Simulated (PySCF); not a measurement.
## Removal energies of Rn⁶⁺ from EOM-IP-GCCSD

Reference: closed-shell Rn⁶⁺, [Xe] 4f14 5d10 6s2; one electron is removed. Calculated with PySCF 2.14, two-component X2C-1e with screened spin-orbit coupling, x2c-TZVPPall-2c with one added diffuse shell each of s, p, d, f type (12s12p10d4f, 126 functions); frozen [Kr] 4d10 4f14; the 24 highest virtual spinors dropped; of the others 106 kept and the rest restored at second order. No Breit or QED terms. Binding energies in eV.

| level | Koopmans | second order | EOM-CCSD |
| --- | --- | --- | --- |
| 5d3/2 | 128.93 | 127.62 | 127.95 |
| 5d5/2 | 124.04 | 122.81 | 123.14 |
| 6s1/2 | 88.631 | 90.317 | 90.242 |

For comparison, the ionisation energy of Rn⁶⁺ is 88 ± 2 eV (theoretical estimate listed by NIST; NIST Atomic Spectra Database, ionization energies).

Only part of the computed levels is shown.

Timing: the PySCF run behind this lasted 19 s of wall time on 4 threads of Arm Neoverse V2. The host was shared, so the time is rough. Work shared with other runs, such as the integrals, isn't counted.
